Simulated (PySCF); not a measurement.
Species: Mo(py)(CO)5, C₁₀H₅MoNO₅ (singlet state).
Geometry (PBE0-D3(BJ)/def2-SVP, Å), atoms numbered from 1 in this order:
```xyz
22
C10H5MoNO5 angstrom
Mo    -0.0173    0.0008   -1.6853
N     -0.0038   -0.0045    0.6004
C      0.7802   -0.8500    1.2855
C      0.8206   -0.8864    2.6739
C      0.0147   -0.0101    3.3950
C     -0.8009    0.8691    2.6883
C     -0.7786    0.8380    1.2995
H      1.4000   -1.5243    0.6906
H      1.4802   -1.5972    3.1742
H      0.0217   -0.0125    4.4873
H     -1.4535    1.5783    3.2000
H     -1.4068    1.5141    0.7156
C     -0.0297    0.0034   -3.6648
O     -0.0373    0.0047   -4.8160
C      2.0243    0.0243   -1.7330
O      3.1683    0.0391   -1.7950
C     -2.0590   -0.0150   -1.7003
O     -3.2040   -0.0188   -1.7459
C     -0.0272    2.0416   -1.7284
O     -0.0405    3.1858   -1.7919
C     -0.0114   -2.0405   -1.7239
O     -0.0040   -3.1850   -1.7830
```

The closed-shell ground state was solved at several levels (PySCF, density fitting, gas phase). Atoms past krypton carry effective core potentials; spin–orbit coupling is left out.

| level | basis functions | HOMO (eV) | LUMO (eV) | gap (eV) | dipole (D) |
| --- | --- | --- | --- | --- | --- |
| PBE0/pcSseg-1 (def2-TZVP on Mo) | 337 | -6.22 | -2.07 | 4.15 | 7.64 |
| wB97X-D/pcSseg-1 (def2-TZVP on Mo) | 337 | -7.74 | -0.37 | 7.37 | 7.88 |

(1) Estimate the row for CAM-B3LYP/def2-SVPD, a basis of 409 functions; the other rows only guide the guess.

(2) Over all these levels, which gives the widest orbital gap and which the narrowest?

(3) How far do the dipole and the HOMO energy spread over the levels?

## Answers

(1) HOMO -7.20 eV, LUMO -1.05 eV, gap 6.15 eV, dipole 7.90 D.

(2) wB97X-D/pcSseg-1 (def2-TZVP on Mo) (range-separated hybrid) has the widest, 7.37 eV, and PBE0/pcSseg-1 (def2-TZVP on Mo) (global hybrid, 25 % exact exchange) the narrowest, 4.15 eV. The two share the basis. From the narrowest to the widest the HOMO moves by -1.52 eV and the LUMO by +1.70 eV.

(3) The dipole runs from 7.64 to 7.90 D (mean 7.81 D) and the HOMO from -7.74 to -6.22 eV.

Wall time of the runs with 22 atoms in the input: PBE0/pcSseg-1 Mo:def2-TZVP NMR shielding, 1.9 min; wB97X-D/pcSseg-1 Mo:def2-TZVP NMR shielding, 2 min; TDDFT CAM-B3LYP/def2-SVPD, 4 min. They ran on 2 threads of Intel Xeon Platinum 8488C. The times give a sense of scale, and aren't a controlled comparison. The hosts were shared, so the times are rough.
